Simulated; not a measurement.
The numbers below are computed, except where a source is named.
All-electron atom: Mc in [Rn] 5f14 6d10 7s2 7p3 (a chosen configuration; the ground configuration is not known). Level of theory: Dirac Kohn-Sham, LDA (Slater exchange, Perdew-Wang correlation), spin-unpolarised, spherical densities, finite nucleus; open shells fill j = l - 1/2 first; Fermi nuclear charge, rms radius 6.1 fm (estimated from 0.836 A^(1/3) + 0.57 fm) (a radial shooting solver on a logarithmic mesh with Libxc functionals).

Normalised radial functions P(r) = r R(r) (large component), r in bohr:

```
   r/bohr * 7p3/2 (the largest magnitude, 0.567, reaches the edge; | marks zero)
0.0005125                             *
0.0006063                             *
0.0007114                             *
0.0008416                             *
0.0009876                             *
 0.001159                             *
 0.001371                             *
 0.001609                             *
 0.001903                             *
 0.002233                             *
 0.002642                             *
   0.0031                             *
 0.003638                             *
 0.004304                             |*
 0.005051                             |*
 0.005975                             |*
 0.007011                             |*
 0.008228                             |*
 0.009733                             | *
  0.01142                             | *
  0.01351                             | *
  0.01586                             |  *
  0.01861                             |  *
  0.02201                             |  *
  0.02583                             |  *
  0.03056                             |  *
  0.03586                             | *
  0.04242                             |*
  0.04978                            *|
  0.05841                           * |
   0.0691                          *  |
  0.08109                         *   |
  0.09592                         *   |
   0.1126                           * |
   0.1321                             *
   0.1563                             |  *
   0.1834                             |    *
   0.2169                             |    *
   0.2546                             |  *
   0.3011                            *|
   0.3534                        *    |
   0.4147                     *       |
   0.4906                       *     |
   0.5757                            *|
    0.681                             |    *
   0.7991                             |         *
   0.9378                             |           *
    1.109                             |        *
    1.302                             | *
     1.54                       *     |
    1.807              *              |
    2.121        *                    |
    2.509   *                         |
    2.944  *                          |
    3.483   *                         |
    4.087      *                      |
    4.835          *                  |
    5.673               *             |
    6.658                   *         |
    7.876                       *     |
    9.242                          *  |
    10.93                           * |
    12.83                            *|
```

7p3/2: eigenvalue -2.784 eV, 5 radial nodes at r = 0.0469, 0.130, 0.286, 0.596, 1.37 bohr, <r> = 3.78 bohr, 90 % of the charge inside 5.81 bohr.

Cost: the calculation behind this needed 0.24 s of wall time on one thread (processor not recorded).
